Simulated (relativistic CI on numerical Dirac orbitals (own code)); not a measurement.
**Mt XXVIII: q coefficients and field-shift factors**

Computed by Dirac-Coulomb-Breit CI, separate exchange-only KLI orbitals for each configuration, derivatives by finite differences, unscaled Slater integrals, QED left out (own radial code, finite nucleus).

Configuration list (outside the closed core [Xe] 4f14 5d10): 5f2.6s2, 5f4, 5f3.6s, 5f2.6s.6p, 5f3.6p, 6s2.6p2, 5f.6s2.6p, 5f.6s.6p2. Levels of other configurations are missing.

With x = (α/α₀)² − 1 an excitation energy changes as ω = ω₀ + qx; K = 2q/ω₀ is the relative enhancement. Terms are leading LS components, so labels can repeat. The field-shift factor is F = δν/δ⟨r²⟩ for the transition from the lowest level.

Lowest level 5f3.6s 5I°_4.

```tsv
Level	ω₀ (cm⁻¹)	q (cm⁻¹)	K	F (GHz/fm²)
5f4 5I_4	5491.5	1.199e+06	437	-7620
5f3.6s 5I°_5	12229.7	7968	1.3	-41.7
5f4 3F_2	27613.8	1.138e+06	82.4	-7440
5f3.6s 5F°_1	30968.4	-624.1	-0.0403	-5.11
5f3.6s 5F°_2	36133.7	1275	0.0706	-21.1
5f4 5I_5	45473.9	1.304e+06	57.3	-7840
5f3.6s 5G°_2	47202.8	2521	0.107	0.303
5f2.6s2 3H_4	47589.6	-502800	-21.1	6690
5f3.6s 5I°_6	51778.9	46630	1.8	20.5
5f3.6s 5G°_3	54241.5	8545	0.315	-19.7
5f3.6s 5I°_5	55914.0	45540	1.63	-18.3
5f4 5I_4	60889.7	644700	21.2	-7170
5f4 5F_1	63057.9	1.313e+06	41.6	-7910
5f4 5I_6	63655.4	1.319e+06	41.4	-7890
5f2.6s2 3F_2	64609.8	-195000	-6.04	6880
5f3.6s 3G°_4	68149.5	41640	1.22	13.9
5f4 3G_3	69583.8	1.266e+06	36.4	-7740
5f4 3K_7	69723.0	1.318e+06	37.8	-7910
5f4 3P_0	69738.0	964100	27.6	-6450
5f4 5G_2	71448.9	976300	27.3	-7680
5f3.6s 5F°_2	71697.3	39270	1.1	37.4
5f3.6s 5F°_3	72746.5	41030	1.13	33.7
5f4 5G_3	73449.6	1.278e+06	34.8	-7770
```

At this charge transitions that keep the count of f electrons are usually good to a few per cent. Terms inside the open d or f shell come out 10 to 20 % too wide with unscaled integrals. Levels that differ in their count of f electrons can be misplaced by several ten thousand cm⁻¹, since the correlation energy of f electrons is missing or only estimated; rates across such gaps can be off by orders of magnitude.
